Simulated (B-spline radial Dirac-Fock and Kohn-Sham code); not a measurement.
## Rn⁴⁺: input and output of one calculation

ΔSCF core binding energies without Breit or QED terms, calculated with a radial B-spline solver.

Input (task.json):

```json
{"items": [{"Z": 86, "q": 4, "cfg": [[1, 0, 2], [2, 0, 2], [2, 1, 6], [3, 0, 2], [3, 1, 6], [3, 2, 10], [4, 0, 2], [4, 1, 6], [4, 2, 10], [4, 3, 14], [5, 0, 2], [5, 1, 6], [5, 2, 10], [6, 0, 2], [6, 1, 2]], "A": 222, "rrms": 5.6915, "do": "settings", "holes": ["K", "L3", "M5"],
  "settings": [{"rel": "nr", "method": "hf", "nuc": "fermi", "radius_factor": 1.0, "rmax": 45.0, "h": 0.3, "order": 8, "points": 10, "c_factor": 1.0, "maxit": 60, "damp": 0.5, "ndamp": 3, "tol": 1e-08}]}]}
```

Command: `python xray2_run.py task.json out`

Ground-state iterations:

```
iter   energy (Ha)        error
   1   -21855.46576080  3.68e+00
   2   -21860.85626003  4.65e-01
   3   -21863.12082162  8.36e-02
   4   -21863.20645528  2.56e-02
   5   -21863.21287241  7.45e-03
   6   -21863.21376653  3.13e-03
   7   -21863.21382857  5.10e-04
   8   -21863.21383121  5.00e-05
   9   -21863.21383125  4.23e-06
  10   -21863.21383125  3.58e-07
```

The ground state converged in 10 iterations, with total energy -21863.21383 Ha, virial ratio 2.00000 and highest orbital energy -48.38 eV. ΔSCF binding energies: K (1s) 87861.9 eV, L3 (2p3/2) 14591.7 eV, M5 (3d5/2) 3023.0 eV.
